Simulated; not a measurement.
Program: an electronic-structure code.

Input file:

```yaml
crystal:
  lattice:
    - [5.32, 0.0, 0.0]
    - [2.66, 4.607255, 0.0]
    - [0.0, 0.0, 20.40544]
  atoms:
    - { symbol: Zn, position: [-0.1666667, 0.3333333, 0.0490065] }
    - { symbol: Zn, position: [0.3333333, 0.3333333, 0.0490065] }
    - { symbol: Zn, position: [-0.1666667, 0.8333333, 0.0490065] }
    - { symbol: Zn, position: [0.3333333, 0.8333333, 0.0490065] }
    - { symbol: Zn, position: [-0.00052436, 0.0010557, 0.16431861] }
    - { symbol: Zn, position: [0.49993881, 0.00012165, 0.16693736] }
    - { symbol: Zn, position: [-0.0005474, 0.4996556, 0.16433344] }
    - { symbol: Zn, position: [0.50090637, 0.49965143, 0.16433298] }
    - { symbol: Zn, position: [-0.16672824, 0.33347433, 0.27124005] }
    - { symbol: Zn, position: [0.33188287, 0.33624685, 0.27448281] }
    - { symbol: Zn, position: [-0.16403091, 0.83213872, 0.27449734] }
    - { symbol: Zn, position: [0.33190177, 0.83213411, 0.27449935] }
    - { symbol: Zn, position: [0.01254204, -0.0250595, 0.39332245] }
    - { symbol: Zn, position: [0.49979025, 0.00044222, 0.37808243] }
    - { symbol: Zn, position: [0.01247901, 0.51287527, 0.39323256] }
    - { symbol: Zn, position: [0.47466899, 0.51287574, 0.39322122] }
    - { symbol: O, position: [0.83317539, 0.33365123, 0.43900959] }
basis:
  ecutwfc: 420.0
kpoints:
  mp_grid: { grid: [4, 4, 1] }
hamiltonian:
  xc: pbesol
scf:
  occupations: { method: gaussian, width: 0.05 }
  lower_state_search: "off"
  max_iter: 94
neb:
  images: 5
  f_tol: 0.05
  initial_path: linear
  max_iterations: 8
  constraints: [{ sites: [0, 1, 2, 3] }]
  final_atoms:
    - { symbol: Zn, position: [-0.1666667, 0.3333333, 0.0490065] }
    - { symbol: Zn, position: [0.3333333, 0.3333333, 0.0490065] }
    - { symbol: Zn, position: [-0.1666667, 0.8333333, 0.0490065] }
    - { symbol: Zn, position: [0.3333333, 0.8333333, 0.0490065] }
    - { symbol: Zn, position: [-0.00054741, -0.00034438, 0.16433344] }
    - { symbol: Zn, position: [0.50090636, -0.00034855, 0.16433298] }
    - { symbol: Zn, position: [-0.00052437, 0.50105572, 0.16431861] }
    - { symbol: Zn, position: [0.4999388, 0.50012167, 0.16693736] }
    - { symbol: Zn, position: [-0.16403092, 0.33213874, 0.27449734] }
    - { symbol: Zn, position: [0.33190176, 0.33213413, 0.27449935] }
    - { symbol: Zn, position: [-0.16672825, 0.83347435, 0.27124005] }
    - { symbol: Zn, position: [0.33188286, 0.83624687, 0.27448281] }
    - { symbol: Zn, position: [0.012479, 0.01287529, 0.39323256] }
    - { symbol: Zn, position: [0.47466898, 0.01287576, 0.39322122] }
    - { symbol: Zn, position: [0.01254203, 0.47494052, 0.39332245] }
    - { symbol: Zn, position: [0.49979024, 0.50044224, 0.37808243] }
    - { symbol: O, position: [0.83317538, 0.83365125, 0.43900959] }
  order_check: true
  n_images: 5
```

Command:

```bash
$ dft run input.yaml --threads 4 --pin off --max-ram 10240MiB --backend cpu --events-out ev --progress --plain --runs-dir out
```

Task: What happens when this is run?

Result: The input was rejected before any iteration.

```
Error: YAML parse error: error: line 59 column 3: unknown field `n_images`, expected one of images, spring, climbing, order_check, relax_end_points, f_tol, exx_force_gate, max_iterations, max_displacement, density_extrapolation, optimiser, initial_path, freeze_fraction, magnetization_jump, magnetization_bend, levels_near_fermi, parallel_images, constraints, final_atoms
  --> <input>:59:3
   |
57 |     - { symbol: O, position: [0.83317538, 0.83365125, 0.43900959] }
58 |   order_check: true
59 |   n_images: 5
   |   ^ unknown field `n_images`, expected one of images, spring, climbing, order_check, relax_end_points, f_tol, exx_force_gate, max_iterations, max_displacement, density_extrapolation, optimiser, initial_path, freeze_fraction, magnetization_jump, magnetization_bend, levels_near_fermi, parallel_images, constraints, final_atoms
60 | checkpoint: { write: ck, compress: false, write_wavefunctions: fals…
```

Timing: the PBEsol path search behind this (17 atoms in its input) lasted 0.02 s of wall time on 4 threads of Intel Xeon Platinum 8488C (Sapphire Rapids). The host was shared with other jobs. The program was a development build.
